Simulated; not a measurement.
The curium ion Cm2+, 94 electrons, occupied as [Rn] 5f8.

Calculated with a radial shooting solver on a logarithmic mesh with Libxc functionals: scalar-relativistic Kohn-Sham, r2SCAN, spin-unpolarised, spherical densities, finite nucleus; meta-GGA in the generalised Kohn-Sham scheme; Fermi nuclear charge, rms radius 5.8153 fm; hard spherical wall at 15 bohr.

Energy parts (hartree):
total: -31202.3635
kinetic: 37339.9877
electron-nucleus: -79532.0192
Hartree: 11499.5814
exchange-correlation: -509.9135

Orbitals (lengths in bohr, moments of r in powers of bohr):
orbital  occ.  eigenvalue (hartree)       <r^4>
1s          2             -4735.247   1.558e-07
2s          2             -901.9067  0.00002087
2p          6             -737.9907  0.00001987
3s          2             -231.7603   0.0007329
3p          6             -186.5688   0.0009045
3d         10             -149.7279   0.0007041
4s          2             -61.18209     0.01446
4p          6             -46.39787     0.02047
4d         10             -32.30764     0.02546
4f         14             -17.72516     0.02746
5s          2             -14.22326      0.2503
5p          6              -9.57792      0.4156
5d         10              -4.85977      0.8285
6s          2              -2.48174       6.241
6p          6              -1.39184       15.62
5f          8              -0.60906       9.017
7s          0              -0.51704       249.4
6d          0              -0.46452       118.8
7p          0              -0.33292       767.9

The highest occupied level is 5f at -16.573 eV. The density falls to 0.001 e/bohr^3 at r = 3.64 bohr. The electron density at the nucleus is 9.646e+06 e/bohr^3 (large components only). Summed over all electrons, <r^2> = 55.35 bohr^2, which gives a Langevin (diamagnetic) susceptibility term of -43.8 x 10^-6 cm^3/mol.

The calculation behind this took 0.16 s (wall time) on one thread (processor not recorded).
